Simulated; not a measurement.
Reactions of `C[N](C)[Zn][OH]`.

Computed with an electronic-structure code on PBE0-D4/def2-TZVP structures; ΔE is electronic, products minus reactants. CBS: MP2 limit from def2 TZ/QZ plus the TZ coupled-cluster correction, frozen cores. This one scheme is used for every species. DFT in def2-TZVPP. def2 core potentials past Kr. For Br, In, Ti outer-core shells are correlated without core-valence functions, which leaves a few kJ/mol of doubt a bond. Scalar relativity is left out up to krypton. Each species was taken in one conformer, which may not be the lowest. Close contacts that the SMILES don't draw, and that count in the energies: Al···Cl 2.46 Å in `Cl[CH2][AlH][Cl]`.

```csv
reaction,CCSD(T)/CBS(def2) (kJ/mol)
`C[N](C)[Zn][OH]` + `N[Si]S` → `[OH][Zn][SH]` + `CN(C)[Si]N`,?
`C[N](C)[Zn][OH]` + NH₃ → `[NH2][Zn][OH]` + dimethylamine,-11
`C[N](C)[Zn][OH]` + `CB[CH2][AlH2]` → `C[BH][Zn][OH]` + `CN(C)[CH2][AlH2]`,128
`C[N](C)[Zn][OH]` + `[SiH]O[SiH3]` → `C[N](C)[Zn][O][SiH3]` + `O[SiH]`,?
`C[N](C)[Zn][OH]` + `[NH2][In]([Cl])[O][SiH3]` → `C[N](C)[Zn][NH2]` + `[OH][In]([Cl])[O][SiH3]`,15
`C[N](C)[Zn][OH]` + `CNB[SiH3]` → `[OH][Zn][NH]B[SiH3]` + `CN(C)C`,?
`C[N](C)[Zn][OH]` + HBr → `C[N](C)[Zn][Br]` + H₂O,-117
`C[N](C)[Zn][OH]` + `Cl[CH2][AlH][Cl]` → `[OH][Zn][CH2]Cl` + `C[N](C)[AlH][Cl]`,-73
`C[N](C)[Zn][OH]` + `[OH][Ti]([OH])([F])[Cl]` → `C[N](C)[Zn][F]` + `[OH][Ti]([OH])([OH])[Cl]`,8
`C[N](C)[Zn][OH]` + `CCO[SiH3]` → `[OH][Zn][O][SiH3]` + `CCN(C)C`,-87
```

Question: Fill in the missing values. (Best estimate.)

Answer: The calculation gave: `C[N](C)[Zn][OH]` + `N[Si]S` → `[OH][Zn][SH]` + `CN(C)[Si]N`: -89.6 kJ/mol; `C[N](C)[Zn][OH]` + `[SiH]O[SiH3]` → `C[N](C)[Zn][O][SiH3]` + `O[SiH]`: -15.1 kJ/mol; `C[N](C)[Zn][OH]` + `CNB[SiH3]` → `[OH][Zn][NH]B[SiH3]` + `CN(C)C`: -36.6 kJ/mol.

Largest T1 diagnostic: 0.024, for `[OH][Ti]([OH])([OH])[Cl]`.

Wall-clock times of runs on species here (2 to 16 atoms): PBE0-D4/def2-TZVPP single point (31 runs), 0.2 to 9 s each on 2 to 4 threads, plus one NVIDIA H100 GPU for 2 of the runs; PBE0-D4/def2-TZVP vibrational analysis (31 runs), 0.8 s to 6.3 min each on 2 to 4 threads, plus one NVIDIA H100 GPU for 3 of the runs. They ran on various AMD EPYC, Arm Neoverse and Intel Xeon processors (where recorded). Some hosts and some GPUs were shared, and the program was a development build.
